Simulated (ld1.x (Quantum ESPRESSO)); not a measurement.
# Pseudopotential generation for bismuth (Bi): PAW, BP86, scalar-relativistic.

The input file (ld1.x (Quantum ESPRESSO) 7.5):

```
&input
   title='Bi', zed=83., rel=1, dft='BP', iswitch=3,
   config='[Xe] 4f14 5d10 6s2 6p1 6d-2',
   nld=3, rlderiv=2.95, eminld=-4.0, emaxld=5.0, deld=0.02
 /
 &inputp
   pseudotype=3, lpaw=.true., tm=.true., lloc=-2, rcloc=2.45,
   nlcc=.true., new_core_ps=.true.,
   which_augfun='PSQ', rmatch_augfun_nc=.true.,
   file_pseudopw='Bi.UPF', file_wfcaegen='ae.wfc', file_wfcncgen='nc.wfc', file_beta='beta', file_chi='chi', file_wfcusgen='us.wfc'
 /
5
6S  1  0   2.00   0.00  1.45  1.90  0.0
6S  1  0   0.00  -1.85  1.45  1.90  0.0
6P  2  1   1.00   0.00  1.85  2.55  0.0
6P  2  1   0.00  -0.40  1.85  2.55  0.0
6D  3  2  -2.00   0.30  2.15  2.70  0.0
 &test
   configts(1)='6s2 6p1'
 /
```

Command:

```bash
ld1.x < Bi.in > Bi.out
```

The program printed (shortened: banner, matrices, multipoles, cross overlaps and the repeated all-electron block are left out):

```
[... start of the log left out ...]
     s(5D/5D) =  1.000000  <r> =   1.2264  <r2> =    1.7359  r(max) =   1.0316
     s(6S/6S) =  1.000000  <r> =   2.0666  <r2> =    4.7854  r(max) =   1.8334
     s(6P/6P) =  1.000000  <r> =   2.6045  <r2> =    7.6242  r(max) =   2.2675

     ------------------------ End of All-electron run ------------------------

     --------------------- Generating PAW atomic setup --------------------

      Generating local potential from pseudized AE potential:
      Matching radius rcloc =   2.4500
      Enforcing V''(0)=0 (lloc=-2)

      Local pseudo, rcloc= 2.475 Estimated cut-off energy=     5.05 Ry

      Computing core charge for nlcc:

       r > 1.81 : true rho core
      Core charge pseudized with two Bessel functions
      Integrated core pseudo-charge :  15.64
      Wfc-us  6S rcutus= 1.880  Estimated cut-off energy=    12.72 Ry
      Wfc-us  6S rcutus= 1.880  Estimated cut-off energy=    13.30 Ry
      Wfc-us  6P rcutus= 2.537  Estimated cut-off energy=    11.96 Ry
      Wfc-us  6P rcutus= 2.537  Estimated cut-off energy=    14.31 Ry
      Wfc-us  6D rcutus= 2.668  Estimated cut-off energy=    15.93 Ry

     Required augmentation: PSQ   radius:    2.700000

     Q pseudized with Bessel functions
     Expected ecutrho=     113.0462 due to l1=  0   l2=  2

 %%%%%%%%%%%%%%%%%%%%%%%%%%%%%%%%%%%%%%%%%%%%%%%%%%%%%%%%%%%%%%%%%%%%%%%%%%%%%%
     Error in routine new_paw_hamiltonian (1):
     negative rho
 %%%%%%%%%%%%%%%%%%%%%%%%%%%%%%%%%%%%%%%%%%%%%%%%%%%%%%%%%%%%%%%%%%%%%%%%%%%%%%

     stopping ...
```

The run stopped because the spherical valence density built from the smooth waves and the augmentation charge turned negative at some radius.

The run took about 0.17 s on one core of a shared server CPU.
